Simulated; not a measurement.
Po2+, 82 electrons, occupied as [Hg] 6p2 (the NIST ground configuration).

All-electron calculation, scalar-relativistic Kohn-Sham, exchange-only PBE, spin-unpolarised, spherical densities, finite nucleus; Fermi nuclear charge, rms radius 5.5628 fm. Program: a radial shooting solver on a logarithmic mesh with Libxc functionals.

Energy parts (eV):
| part | energy |
|---|---|
| total | -603532.24 |
| kinetic | 686623.70 |
| electron-nucleus | -1508740.45 |
| Hartree | 229388.00 |
| exchange | -10803.48 |

Orbitals (lengths in bohr, moments of r in powers of bohr; <r^-3> diverges for s and p1/2; r(max) is where P^2 peaks):
orbital	occ.	eigenvalue (eV)	<r>	<r^-3>	r(max)
1s	2	-93229.51	0.01554	-	0.009481
2s	2	-16842.14	0.06539	-	0.05526
2p	6	-14375.35	0.05967	32570	0.04622
3s	2	-4100.479	0.1687	-	0.1559
3p	6	-3397.827	0.1711	7625	0.1565
3d	10	-2701.376	0.1551	911.4	0.1275
4s	2	-966.4370	0.3702	-	0.3496
4p	6	-736.1566	0.3954	1901	0.3697
4d	10	-475.8552	0.4143	202.3	0.3748
4f	14	-190.0923	0.4290	42.12	0.3346
5s	2	-188.7437	0.8094	-	0.7530
5p	6	-123.1580	0.9206	375.3	0.8394
5d	10	-50.1330	1.170	27.63	0.9972
6s	2	-32.8631	1.981	-	1.763
6p	2	-20.2515	2.515	42.68	2.182

The highest occupied level is 6p at -20.251 eV. Summed over all electrons, <r^2> = 53.01 bohr^2, which gives a Langevin (diamagnetic) susceptibility term of -42 x 10^-6 cm^3/mol.

The run behind this took 0.14 s on one thread (processor not recorded).
